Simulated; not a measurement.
Sg3+, configuration [Rn] 5f14 6d3. Method: scalar-relativistic Kohn-Sham, PBEsol, spin-polarised, spherical densities, finite nucleus; open shells are filled with parallel spins first (spin-orbit coupling, left out, can overturn this in heavy ions); Fermi nuclear charge, rms radius 5.97 fm (estimated from 0.836 A^(1/3) + 0.57 fm); computed with a radial shooting solver on a logarithmic mesh with Libxc functionals.

Normalised radial functions P(r) = r R(r), r in bohr:

```
   r/bohr * 6s up, o 6p up, + 6p down (the largest magnitude, 1.16, reaches the edge; | marks zero, & curves that meet)
 0.001033                             &  *
 0.001203                             &  *
   0.0014                             &  *
  0.00163                             &  *
 0.001913                             &   *
 0.002227                             &   *
 0.002592                             &   *
 0.003042                             |&  *
 0.003542                             |&  *
 0.004123                             |&  *
 0.004838                             |&  *
 0.005632                             |&  *
 0.006557                             | &*
 0.007634                             | &*
 0.008958                             | &
  0.01043                             |* &
  0.01214                             *  &
  0.01425                           * |   &
  0.01659                          *  |   &
  0.01931                         *   |    &
  0.02266                        *    |    &
  0.02638                       *     |    &
  0.03071                       *     |   &
  0.03575                        *    |  &
  0.04195                          *  | &
  0.04884                             &
  0.05686                           & |  *
  0.06672                         &   |     *
  0.07768                       &     |       *
  0.09043                      +o     |       *
   0.1061                       +o    |     *
   0.1235                          &  |*
   0.1438                         *   |&
   0.1674                    *        |    &
   0.1965                  *          |       &
   0.2287                    *        |        &
   0.2663                          *  |     &
   0.3125                             &     *
   0.3638                      &      |            *
   0.4235                 +o          |               *
    0.497                &            |          *
   0.5786                    &        |*
   0.6735                  *         &|
   0.7841        *                    |        &
   0.9202  *                          |                o+
    1.071  *                          |                      &
    1.247      *                      |                       &
    1.463            *                |                     &
    1.704                  *          |                &
    1.983                       *     |           &
    2.328                          *  |      &
     2.71                            *|   &
    3.154                             * &
    3.672                             *&
    4.309                             &
    5.017                             &
     5.84                             &
    6.854                             &
    7.979                             &
```

6s up: eigenvalue -118.87 eV, 5 radial nodes at r = 0.0116, 0.0497, 0.129, 0.280, 0.590 bohr, <r> = 1.08 bohr, 90 % of the charge inside 1.53 bohr. 6p up: eigenvalue -68.695 eV, 4 radial nodes at r = 0.0490, 0.139, 0.313, 0.682 bohr, <r> = 1.36 bohr, 90 % of the charge inside 1.95 bohr. 6p down: eigenvalue -67.153 eV, 4 radial nodes at r = 0.0490, 0.139, 0.313, 0.682 bohr, <r> = 1.35 bohr, 90 % of the charge inside 1.93 bohr.

Cost: the run behind this needed 0.38 s (wall time) on one thread (processor not recorded).
